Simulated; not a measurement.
Nb12+, configuration [Ne] 3s2 3p5 3d10 4s2 (not the ground configuration).

Calculated with a radial shooting solver on a logarithmic mesh with Libxc functionals: scalar-relativistic Kohn-Sham, LDA (Slater exchange, Perdew-Wang correlation), spin-polarised, spherical densities, finite nucleus; open shells are filled with parallel spins first (spin-orbit coupling, left out, can overturn this in heavy ions); Fermi nuclear charge, rms radius 4.324 fm.

Energy parts (hartree):
part                       energy
total                 -3756.33531
kinetic                3868.17498
electron-nucleus      -8772.13094
Hartree                1253.30105
exchange-correlation   -105.68041

Orbitals (lengths in bohr, moments of r in powers of bohr; <r^-3> diverges for s and p1/2):
orbital  occ.  eigenvalue (hartree)  <r^-3>      <r^4>     <r^2>      <r>
1s up       1             -700.5497       -  8.012e-06  0.001761  0.03613
1s down     1             -700.5037       -  8.012e-06  0.001760  0.03613
2s up       1             -106.4779       -   0.001491   0.02944   0.1581
2s down     1             -106.4443       -   0.001490   0.02944   0.1580
2p up       3             -96.27384    2352   0.001065   0.02313   0.1376
2p down     3             -96.22849    2351   0.001065   0.02313   0.1376
3s up       1             -25.43729       -    0.07340    0.2188   0.4373
3s down     1             -25.35390       -    0.07369    0.2191   0.4377
3p up       3             -22.07601   400.6    0.07921    0.2219   0.4372
3p down     2             -21.99274   400.0    0.07961    0.2224   0.4376
3d up       5             -16.58663   53.77    0.08043    0.2074   0.4170
3d down     5             -16.51219   53.77    0.08098    0.2079   0.4174
4s up       1              -9.77701       -      1.696     1.098   0.9894
4s down     1              -9.76041       -      1.706     1.101   0.9909

The highest occupied level is 4s down at -265.59 eV. Spin moment in Bohr magnetons: 1. Summed over all electrons, <r^2> = 6.025 bohr^2, which gives a Langevin (diamagnetic) susceptibility term of -4.77 x 10^-6 cm^3/mol. The spin density at the nucleus is -0.205 e/bohr^3 (1s -2.446, 2s 0.391, 3s 1.208, 4s 0.641). The density falls to 0.001 e/bohr^3 at r = 2.00 bohr. The electron density at the nucleus is 8.387e+04 e/bohr^3 (large components only).

Time and hardware: the calculation behind this took 0.17 s of wall time on one thread (processor not recorded).
